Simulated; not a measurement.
Reactions of AlClH$_{6}$O$_{2}$Si$_{2}$ (`[SiH3][O][Al]([Cl])[O][SiH3]`).

Isolated molecules relaxed with PBE0-D4/def2-TZVP; ΔE leaves out vibrations. CBS: MP2 limit from def2 TZ/QZ plus the TZ coupled-cluster correction, frozen cores. This one scheme is used for every species. DFT in def2-TZVPP. Elements past krypton have def2 core potentials. For Br, Cd, Ga, In, Te outer-core shells are correlated without core-valence functions, which leaves a few kJ/mol of doubt a bond. Scalar relativity is left out up to krypton. One conformer a species, not always the lowest.

```
                                                                                                reaction  ωB97X-V (kJ/mol)
 `[SiH3][O][Al]([Cl])[O][SiH3]` + `[SiH3]OBO[SiH3]` → `[SiH3][O][Al]([O][SiH3])[O][SiH3]` + `[SiH3]OBCl`                48
`[SiH3][O][Al]([Cl])[O][SiH3]` + `O[SiH](O)[SiH3]` → `O[SiH]([SiH3])O[SiH3]` + `[OH][Al]([Cl])[O][SiH3]`                 8
                `[SiH3][O][Al]([Cl])[O][SiH3]` + `OC[TeH]` → `[SiH3]OC[TeH]` + `[OH][Al]([Cl])[O][SiH3]`                24
       `[SiH3][O][Al]([Cl])[O][SiH3]` + `[OH][Cd][Br]` → `[SiH3][O][Cd][Br]` + `[OH][Al]([Cl])[O][SiH3]`                 1
                      `[SiH3][O][Al]([Cl])[O][SiH3]` + `CSBO` → `CSBO[SiH3]` + `[OH][Al]([Cl])[O][SiH3]`                21
                              `[SiH3][O][Al]([Cl])[O][SiH3]` + HCl → `[SiH3][O][Al]([Cl])[Cl]` + silanol                -1
       `[SiH3][O][Al]([Cl])[O][SiH3]` + `C[NH][GaH2]` → `C[N]([SiH3])[GaH2]` + `[OH][Al]([Cl])[O][SiH3]`                59
     `[SiH3][O][Al]([Cl])[O][SiH3]` + `[OH][InH][Cl]` → `[SiH3][O][InH][Cl]` + `[OH][Al]([Cl])[O][SiH3]`                 8
                    `[SiH3][O][Al]([Cl])[O][SiH3]` + silanol → `[SiH3][O][Al]([O][SiH3])[O][SiH3]` + HCl                 5
         `[SiH3][O][Al]([Cl])[O][SiH3]` + `N[SiH](F)F` → `N[Si](F)(F)[SiH3]` + `[OH][Al]([Cl])[O][SiH3]`               115
```

Question: Give the CCSD(T)/CBS values in the same order. (An estimate is asked.)

Answer: Computed: 47, 7, 23, 3, 19, 1, 56, 7, 2, 120 kJ/mol.

Largest T1 diagnostic: 0.015, for `[OH][InH][Cl]`.

Wall times of runs on species here (2 to 16 atoms): PBE0-D4/def2-TZVPP single point (22 runs), 0.2 to 10 s each on 2 to 4 threads, plus one NVIDIA H100 GPU for one of the runs; PBE0-D4/def2-TZVP vibrational analysis (21 runs), 1.5 s to 4.8 min each on 2 to 4 threads, plus one NVIDIA H100 GPU for 4 of the runs. They ran on various AMD EPYC and Arm Neoverse processors (where recorded). Some hosts and some GPUs were shared with other jobs. The program was a development build.
